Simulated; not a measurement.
The indium ion In2+, configuration [Kr] 4d10 5s1. Method: scalar-relativistic Kohn-Sham, LDA (Slater exchange, VWN5 correlation), spin-polarised, spherical densities, finite nucleus; open shells are filled with parallel spins first (spin-orbit coupling, left out, can overturn this in heavy ions); Fermi nuclear charge, rms radius 4.6156 fm; computed with a radial shooting solver on a logarithmic mesh with Libxc functionals.

Normalised radial functions P(r) = r R(r), r in bohr:

r,4s down,4p down,5s down
0.001179,0.0605,0.0012,0.0208
0.001561,0.0771,0.0020,0.0265
0.002065,0.0975,0.0033,0.0336
0.002754,0.1230,0.0055,0.0423
0.003644,0.1523,0.0090,0.0524
0.004821,0.1855,0.0147,0.0638
0.006379,0.2208,0.0239,0.0760
0.008508,0.2553,0.0391,0.0879
0.01126,0.2803,0.0622,0.0964
0.0149,0.2863,0.0972,0.0985
0.01987,0.2577,0.1492,0.0886
0.02629,0.1799,0.2176,0.0617
0.03478,0.0425,0.3002,0.0144
0.04639,-0.1527,0.3847,-0.0529
0.06138,-0.3506,0.4332,-0.1209
0.08121,-0.4682,0.3973,-0.1608
0.1075,-0.3951,0.2254,-0.1342
0.1433,-0.0613,-0.1009,-0.0175
0.1896,0.4063,-0.4643,0.1434
0.2509,0.7097,-0.6586,0.2412
0.3346,0.5098,-0.4548,0.1554
0.4428,-0.1965,0.1456,-0.1025
0.5858,-0.9703,0.8345,-0.3417
0.7814,-1.2732,1.1894,-0.3153
1.034,-0.9881,1.0341,0.0237
1.368,-0.5035,0.6191,0.4624
1.81,-0.1665,0.2561,0.7329
2.414,-0.0315,0.0664,0.7052
3.194,-0.0033,0.0105,0.4643
4.226,-0.0002,0.0008,0.2050
5.637,0.0000,0.0000,0.0532
7.458,0.0000,0.0000,0.0076

4s down: eigenvalue -137.61 eV, 3 radial nodes at r = 0.0372, 0.149, 0.414 bohr, <r> = 0.847 bohr, 90 % of the charge inside 1.23 bohr. 4p down: eigenvalue -96.192 eV, 2 radial nodes at r = 0.132, 0.418 bohr, <r> = 0.921 bohr, 90 % of the charge inside 1.36 bohr. 5s down (empty): eigenvalue -23.560 eV, 4 radial nodes at r = 0.0372, 0.148, 0.401, 1.02 bohr, <r> = 2.32 bohr, 90 % of the charge inside 3.38 bohr.

Timing: the run behind this took 0.26 s (wall time) on one thread (processor not recorded).
